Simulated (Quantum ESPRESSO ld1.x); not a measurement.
Question: The mean radii <r> (bohr) of the occupied orbitals of an atom or ion are listed with their occupations. All-electron calculation, non-relativistic Kohn-Sham, LDA (Slater exchange, VWN5 correlation), spin-unpolarised, spherical densities, point nucleus. Program: ld1.x of Quantum ESPRESSO 7.5.

orbital  occ.      <r>
1s          2  0.01740
2s          2  0.07291
2p          6  0.06152
3s          2   0.1799
3p          6   0.1706
3d         10   0.1480
4s          2   0.3532
4p          6   0.3485
4d          3   0.3350

Name the element and its charge.

Answer: Z = 87, francium, charge +48: Fr48+ in [Kr] 4d3. The 1s radius gives Z: for a bare nucleus <r> = 1.5/Z, 0.01724 bohr for Z = 87, and screening makes it slightly larger (0.01740 here). The occupations add up to 39, and the charge is Z minus that.

Timing: the run behind this needed 1.3 s on one thread (processor not recorded).
